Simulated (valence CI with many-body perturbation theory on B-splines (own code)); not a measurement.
Level structure of At XXXVII

Calculated by relativistic CI+MBPT: three valence electrons over a frozen Dirac-Fock core [Kr] 4d10, a basis of 7 s, 7 p, 7 d, 7 f, 4 g, 2 h functions for each j, with the one-electron correlation potential Σ1, the two-electron term Σ2, the three-electron term Σ3, Breit, model QED; selected CI, second order for the rest, scaled by the run's own slope (own B-spline code, finite nucleus).

The last digits are not significant, and no measured levels were compared; by estimate large intervals hold to a few tenths of a per cent, small ones and those within an open d or f shell to about a per cent. Excitations out of the core, of the other parity, are not computed and may begin above about 211 eV (a cautious bound); beyond it only levels of the ground parity were kept, without lifetimes.

Levels 1 to 45 of 94, with energies above the lowest level, (4f5/2^3) J=9/2. "Leading %" is the weight of the configuration and term that name the level; weights of strongly mixed levels are sums over their largest components and can fall short. In the jj column 3d3/2^4 stands for four electrons in 3d with j = 3/2.

| No. | Configuration | Term | J | E (cm⁻¹) | Leading % | g | Second component | Leading jj |
| --- | --- | --- | --- | --- | --- | --- | --- | --- |
| 1 | 4f3 | 4I° | 9/2 | 0 | 70 | 0.787 | 26 % 4f3 2H° | 4f5/2^3 (93 %) |
| 2 | 4f3 | 4F° | 3/2 | 48738 | 44 | 0.739 | 37 % 4f3 2D° | 4f5/2^3 (93 %) |
| 3 | 4f3 | 4I° | 11/2 | 59494 | 91 | 0.972 | 9 % 4f3 2H° | 4f5/2^2 4f7/2 (97 %) |
| 4 | 4f3 | 4G° | 5/2 | 76731 | 48 | 0.783 | 24 % 4f3 2F° | 4f5/2^3 (85 %) |
| 5 | 4f3 | 2G° | 9/2 | 88270 | 35 | 1.003 | 23 % 4f3 2H° | 4f5/2^2 4f7/2 (92 %) |
| 6 | 4f3 | 4I° | 13/2 | 95861 | 65 | 1.049 | 30 % 4f3 2K° | 4f5/2^2 4f7/2 (72 %) |
| 7 | 4f3 | 4F° | 5/2 | 104310 | 62 | 0.944 | 23 % 4f3 4G° | 4f5/2^2 4f7/2 (95 %) |
| 8 | 4f3 | 4S° | 3/2 | 105700 | 45 | 1.381 | 27 % 4f3 2P° | 4f5/2^2 4f7/2 (96 %) |
| 9 | 4f3 | 2G° | 7/2 | 106980 | 52 | 1.014 | 32 % 4f3 4F° | 4f5/2^2 4f7/2 (97 %) |
| 10 | 4f3 | 2K° | 15/2 | 120450 | 42 | 1.084 | 37 % 4f3 4I° | 4f5/2^2 4f7/2 (73 %) |
| 11 | 4f3 | 4G° | 7/2 | 125490 | 66 | 1.056 | 23 % 4f3 4F° | 4f5/2^2 4f7/2 (91 %) |
| 12 | 4f3 | 2H° | 11/2 | 143500 | 44 | 1.076 | 30 % 4f3 2I° | 4f5/2^2 4f7/2 (80 %) |
| 13 | 4f3 | 4D° | 1/2 | 144270 | 55 | 0.295 | 45 % 4f3 2P° | 4f5/2^2 4f7/2 (97 %) |
| 14 | 4f3 | 4D° | 3/2 | 145070 | 42 | 1.085 | 32 % 4f3 2D° | 4f5/2^2 4f7/2 (83 %) |
| 15 | 4f3 | 4D° | 5/2 | 147350 | 41 | 1.143 | 36 % 4f3 2D° | 4f5/2^2 4f7/2 (91 %) |
| 16 | 4f3 | 2K° | 13/2 | 148440 | 60 | 0.997 | 35 % 4f3 4I° | 4f5/2 4f7/2^2 (75 %) |
| 17 | 4f3 | 4F° | 9/2 | 149220 | 39 | 1.146 | 24 % 4f3 2H° | 4f5/2^2 4f7/2 (52 %) |
| 18 | 4f3 | 4G° | 9/2 | 169390 | 46 | 1.075 | 35 % 4f3 2H° | 4f5/2 4f7/2^2 (84 %) |
| 19 | 4f3 | 2L° | 15/2 | 172540 | 52 | 1.058 | 46 % 4f3 4I° | 4f5/2 4f7/2^2 (53 %) |
| 20 | 4f3 | 2G° | 7/2 | 172970 | 45 | 1.047 | 42 % 4f3 4F° | 4f5/2 4f7/2^2 (96 %) |
| 21 | 4f3 | 2H° | 11/2 | 178110 | 75 | 1.056 | 17 % 4f3 2I° | 4f5/2 4f7/2^2 (74 %) |
| 22 | 4f3 | 2D° | 3/2 | 183880 | 35 | 1.219 | 28 % 4f3 4S° | 4f5/2 4f7/2^2 (87 %) |
| 23 | 4f3 | 2D° | 5/2 | 196150 | 74 | 1.182 | 16 % 4f3 4F° | 4f5/2 4f7/2^2 (94 %) |
| 24 | 4f3 | 2H° | 9/2 | 204140 | 58 | 1.036 | 17 % 4f3 4G° | 4f5/2 4f7/2^2 (75 %) |
| 25 | 4f3 | 4G° | 11/2 | 206500 | 50 | 1.120 | 34 % 4f3 2I° | 4f5/2 4f7/2^2 (90 %) |
| 26 | 4f3 | 2P° | 1/2 | 209620 | 55 | 0.358 | 45 % 4f3 4D° | 4f5/2 4f7/2^2 (97 %) |
| 27 | 4f3 | 4D° | 7/2 | 210310 | 82 | 1.358 | 11 % 4f3 2F° | 4f5/2 4f7/2^2 (58 %) |
| 28 | 4f3 | 2I° | 13/2 | 216550 | 90 | 1.059 | 10 % 4f3 2K° | 4f5/2 4f7/2^2 (97 %) |
| 29 | 4f3 | 2D° | 3/2 | 222260 | 47 | 1.013 | 34 % 4f3 4D° | 4f5/2 4f7/2^2 (91 %) |
| 30 | 4f3 | 2L° | 17/2 | 222350 | 100 | 1.054 |  | 4f5/2 4f7/2^2 (100 %) |
| 31 | 4f3 | 2F° | 5/2 | 234480 | 51 | 1.007 | 32 % 4f3 4D° | 4f5/2 4f7/2^2 (96 %) |
| 32 | 4f3 | 2K° | 15/2 | 239780 | 56 | 1.052 | 26 % 4f3 2L° | 4f7/2^3 (76 %) |
| 33 | 4f3 | 2G° | 9/2 | 244010 | 60 | 1.118 | 17 % 4f3 4F° | 4f7/2^3 (77 %) |
| 34 | 4f3 | 2F° | 7/2 | 271850 | 70 | 1.074 | 24 % 4f3 2G° | 4f5/2^2 4f7/2 (48 %) |
| 35 | 4f3 | 2D° | 3/2 | 273240 | 48 | 1.069 | 34 % 4f3 2P° | 4f7/2^3 (93 %) |
| 36 | 4f3 | 2G° | 7/2 | 273850 | 57 | 1.025 | 31 % 4f3 2F° | 4f5/2 4f7/2^2 (86 %) |
| 37 | 4f3 | 2H° | 11/2 | 275040 | 57 | 1.096 | 23 % 4f3 4G° | 4f7/2^3 (86 %) |
| 38 | 4f3 | 2G° | 9/2 | 278770 | 77 | 1.074 | 20 % 4f3 2H° | 4f5/2 4f7/2^2 (74 %) |
| 39 | 4f3 | 2D° | 5/2 | 294810 | 60 | 1.125 | 22 % 4f3 2F° | 4f7/2^3 (71 %) |
| 40 | 4f3 | 2F° | 7/2 | 374900 | 75 | 1.109 | 17 % 4f3 2G° | 4f7/2^3 (71 %) |
| 41 | 4f3 | 2F° | 5/2 | 376080 | 96 | 0.869 |  | 4f5/2 4f7/2^2 (74 %) |
| 42 | 4f2 5p | 4I° | 9/2 | 2717600 | 57 | 0.817 | 32 % 4f2 5p 2H° | 4f5/2^2 5p1/2 (99 %) |
| 43 | 4f2 5p | 2G° | 7/2 | 2730500 | 41 | 0.843 | 36 % 4f2 5p 4H° | 4f5/2^2 5p1/2 (99 %) |
| 44 | 4f2 5p | 4G° | 5/2 | 2748200 | 55 | 0.731 | 35 % 4f2 5p 2F° | 4f5/2^2 5p1/2 (95 %) |
| 45 | 4f2 5p | 2D° | 3/2 | 2754900 | 44 | 0.771 | 34 % 4f2 5p 4F° | 4f5/2^2 5p1/2 (94 %) |

Where two levels of one J and parity lie close, their mixing, g and order are uncertain.

The ionisation energy to 4f2 3H_4 of the next ion comes out as 1501.4 eV (NIST: 1510 ± 70 eV (theoretical)). All 94 levels together are meant to be complete up to 1705100 cm⁻¹.

Cost: the calculation behind this took 68 s (wall time) on one thread of Intel Xeon at 2.3 GHz. The host was shared with other jobs.
